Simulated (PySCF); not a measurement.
A GIAO shielding run with PySCF 2.14.0 with density-fitted response routines (density fitting, non-relativistic, gas phase) on SMILES [SiH3]/C=C(/Cl)S[SiH2]C1CC1, C5H11ClSSi2:

```
$ OMP_NUM_THREADS=1 python probes_run.py task.json out

{"job": {"kind": "nmr", "xc": "PBE0", "basis": "pcSseg-1"}, "charge": 0, "multiplicity": 1}
Si     3.680312    -0.445826     1.154712
C      2.771380    -0.342660    -0.487554
C      1.692674     0.410635    -0.646680
Cl     0.840607     0.471291    -2.170355
S      1.043450     1.432389     0.618217
Si    -1.068175     1.487676     0.087047
C     -1.676775    -0.268953    -0.173668
C     -2.636155    -0.565909    -1.295576
C     -3.119628    -0.589972     0.111506
H      2.760893    -0.920030     2.189057
H      4.233812     0.855976     1.519004
H      4.755828    -1.419910     0.952167
H      3.124966    -0.908835    -1.337097
H     -1.615540     2.107739     1.289481
H     -1.233091     2.353831    -1.076445
H     -0.973429    -1.063333     0.053882
H     -2.948481     0.250843    -1.928353
H     -2.527458    -1.502130    -1.822196
H     -3.348967    -1.543648     0.562702
H     -3.761371     0.211505     0.444393
```

Hardware: 1 thread of an Arm Neoverse N1, shared host. The job also computes population analyses, field gradients, ring-centre shieldings.

Q: How large is the calculation?

A: 102 electrons, 236 basis functions and 1317 auxiliary functions.

Q: How long does it take, and how much memory does it need?

A: 2.1 min of wall time, with 14 SCF cycles and 5 response iterations; peak memory 1.1 GiB. Times on a shared host scatter by some tens of per cent.
